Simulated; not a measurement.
One composition, many first guesses: C6H4. Multiplicity 1 throughout.

A. [CH]C(=C)C1=C=C1
B. [CH]C=C=CC#C
C. C#CCC1=C=C1
D. C=C=CC1=C=C1
E. C#CC=C=C=C

Task: Pick the start whose final structure lies lowest (PBE-D3(BJ)/def2-TZVP, restricted).

Result: E (final structure: same bonds; Cs).

```tsv
	first stationary point	final structure	point group	ΔE (kcal/mol)
A	minimum	C=[C]/C=C1[C]=C\1	Cs	31.1
B	minimum	C#CC=C1C=C1	Cs	14.4
C	minimum	same bonds	Cs	43.0
D	minimum	same bonds	Cs	31.1
E	minimum	same bonds	Cs	0.0
```

ΔE is the electronic energy of the final structure above the lowest one found. Bonds are judged by distance (1.2 times the sum of covalent radii, 1.32 for bridging hydrogen, 1.5 where pieces are held stiffly; atoms across a flat four-ring of two O, N, S or halogen bridges, and doubly bridged s-block atoms, are not joined). A few starts can't show that the lowest structure is among them. Each isomer stands in the conformation that its start led to.
